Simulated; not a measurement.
Geometry optimisation, RKS CAM-B3LYP-D4/6-31G.

Input:

```yaml
crystal:
  periodic: [false, false, false]
  atoms:
    - { symbol: B, position_ang: [-1.6891, 1.0632, 0.6583] }
    - { symbol: S, position_ang: [-1.6484, -0.572, -0.208] }
    - { symbol: C, position_ang: [0.0795, -0.7438, 0.1041] }
    - { symbol: "N", position_ang: [0.599, -1.3051, 1.1868] }
    - { symbol: Si, position_ang: [1.3371, -0.1615, -1.1465] }
    - { symbol: H, position_ang: [-1.967, 1.1854, 1.8021] }
    - { symbol: H, position_ang: [-1.5143, 2.0978, 0.0331] }
    - { symbol: H, position_ang: [-0.1007, -1.6517, 1.8879] }
    - { symbol: H, position_ang: [1.1164, 1.2931, -1.3443] }
    - { symbol: H, position_ang: [2.7023, -0.3532, -0.5958] }
    - { symbol: H, position_ang: [1.1507, -0.9093, -2.357] }
basis:
  gaussian: { orbitals: "6-31G" }
hamiltonian:
  xc: cam_b3lyp
  dispersion: d4
relax:
  f_tol: 0.015
  max_steps: 40
output:
  orbitals: {}
```

Command:

```bash
$ dft run input.yaml --threads 1 --pin off --max-ram 2048MiB --backend cpu --events-out ev --progress --plain --runs-dir out
```

Question: Where does it end, and by what steps?

Answer: It did not converge within its limit. Limits of this set-up: no polarisation functions. After 39 steps the energy has fallen by 1.230 eV; H6 moved furthest, 1.66 Å.

```csv
step,energy less start (eV),largest force component (eV/Å),accepted
0,0.0000,3.292,yes
2,-0.4162,0.794,yes
4,-0.6041,0.873,yes
6,-0.9008,0.779,yes
8,-1.1293,0.385,yes
10,-1.1705,0.250,yes
12,-1.2072,0.228,yes
14,-1.2123,0.270,no
16,-1.2169,0.036,yes
18,-1.2159,0.196,no
20,-1.2190,0.040,no
22,-1.2194,0.018,yes
24,-1.2196,0.025,yes
26,-1.2199,0.043,yes
28,-1.2201,0.027,yes
30,-1.2201,0.095,no
32,-1.2210,0.043,yes
34,-1.2216,0.060,yes
36,-1.2225,0.020,yes
38,-1.2267,0.201,yes
39,-1.2301,0.263,yes
```

```xyz
11
Properties=species:S:1:pos:R:3
B -1.839 1.160 0.366
S -1.531 -0.580 0.686
C 0.326 -0.851 0.447
N 0.957 -1.643 1.210
Si 1.244 -0.025 -1.021
H -2.966 1.502 0.513
H -0.971 1.917 0.031
H 0.428 -2.084 1.973
H 1.447 1.437 -0.751
H 2.562 -0.711 -1.176
H 0.408 -0.179 -2.258
```

Time of the run: 3.3 min on 1 thread of Arm Neoverse V2, with other jobs on the host, peak memory 0.2 GiB.
